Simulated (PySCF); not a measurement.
Ga(NHMe2)2H3, C₄H₁₇GaN₂.
Cartesian coordinates in Å at the PBE0-D3(BJ)/def2-SVP level; atoms count from 1:
```xyz
24
C4H17GaN2 angstrom
Ga    -0.1009   -0.1773   -0.0073
N     -0.0686   -0.1927    2.3018
C     -1.4168   -0.3062    2.8254
C      0.6588    0.9549    2.8105
H      0.4516   -1.0467    2.4967
H     -1.8941   -1.2082    2.4180
H     -2.0048    0.5618    2.4899
H     -1.4498   -0.3438    3.9309
H      0.7116    0.9784    3.9157
H      1.6789    0.9548    2.4015
H      0.1626    1.8752    2.4657
N     -0.1261   -0.1641   -2.3161
C      0.4932   -1.3697   -2.8342
C      0.4674    1.0582   -2.8250
H     -1.1244   -0.1739   -2.5193
H     -0.0236   -2.2513   -2.4305
H      1.5389   -1.4099   -2.4922
H      0.4860   -1.4186   -3.9397
H      0.4631    1.1134   -3.9303
H     -0.0709    1.9256   -2.4183
H      1.5104    1.1206   -2.4784
H      1.4959   -0.1539   -0.0376
H     -0.9205    1.1936    0.0230
H     -0.8815   -1.5716   -0.0040
```

Level of theory: PySCF, TDDFT B3LYP/def2-SVPD, vertical, gas phase, core orbitals frozen in the response. The B3LYP/def2-SVPD calculation is non-relativistic and has no spin–orbit coupling, an omission that weighs most on gallium.

Predict the UV-vis stick spectrum at this level.

```csv
state,E (eV),λ (nm),f,|μ| (D),"main configurations (H = HOMO, L = LUMO)"
S1,5.83,212.5,0.0035,0.40,H→L (97%)
S2,6.07,204.3,0.021,0.96,H→L+1 (91%)
S3,6.17,201.0,0.048,1.44,H-1→L (98%)
S4,6.20,199.9,0.051,1.47,H-2→L (96%)
S5,6.45,192.1,0.0009,0.20,H-1→L+1 (96%)
S6,6.50,190.7,0.0006,0.16,H-2→L+1 (97%)
S7,6.85,180.9,0.101,1.97,H→L+2 (96%)
S8,6.87,180.4,0.0058,0.47,H→L+3 (87%)
S9,7.12,174.0,0.0008,0.17,"H→L+4 (61%), H→L+5 (14%), H-3→L+1 (11%)"
S10,7.16,173.2,0.0047,0.42,"H-1→L+2 (56%), H-2→L+3 (31%)"
S11,7.18,172.7,0.087,1.79,H-3→L (90%)
S12,7.19,172.4,0.0002,0.09,"H→L+5 (51%), H→L+4 (29%), H-3→L+1 (13%)"
S13,7.22,171.8,0.022,0.90,H→L+6 (88%)
S14,7.26,170.7,0.0080,0.54,"H-2→L+3 (56%), H-1→L+2 (33%)"
S15,7.29,170.1,0.0001,0.07,"H-2→L+2 (60%), H-1→L+3 (22%)"
```

Triplets (Tamm–Dancoff): T1 5.69 eV, H→L (95%); T2 5.87 eV, H→L+1 (89%); T3 6.03 eV, H-1→L (95%); T4 6.07 eV, H-2→L (94%).

The lowest singlet comes at 213 nm (563 kJ/mol) in the ultraviolet; it is very weak; its leading configuration is HOMO→LUMO (97%). The strongest level in the table is S7 at 6.85 eV (181 nm, f = 0.101). Löwdin shares by element: HOMO nitrogen 49%, gallium 15%, hydrogen 6% or more (atoms not listed hold the other 31%); LUMO gallium 35%, hydrogen 10% or more, carbon 5% or more (atoms not listed hold the other 50%). The oscillator strengths of these states sum to 0.356; summed over the whole spectrum of an exact calculation they would give the number of electrons, 86 (Thomas–Reiche–Kuhn). The listed states span 1.45 eV, and the widest gap between neighbours is 0.35 eV (S6 to S7). Orbital energies (eV): HOMO-3 -7.74, HOMO-2 -6.84, HOMO-1 -6.82, HOMO -6.49, LUMO 0.09, LUMO+1 0.40, LUMO+2 1.14. The window holds the lowest 15 singlets.

Time and hardware: the TDDFT B3LYP/def2-SVPD run behind this (24 atoms in its input) took 64 s of wall time on 2 threads of Intel Xeon Platinum 8488C, with a peak memory of 1.9 GiB. The host was shared with other jobs, which can slow a run.
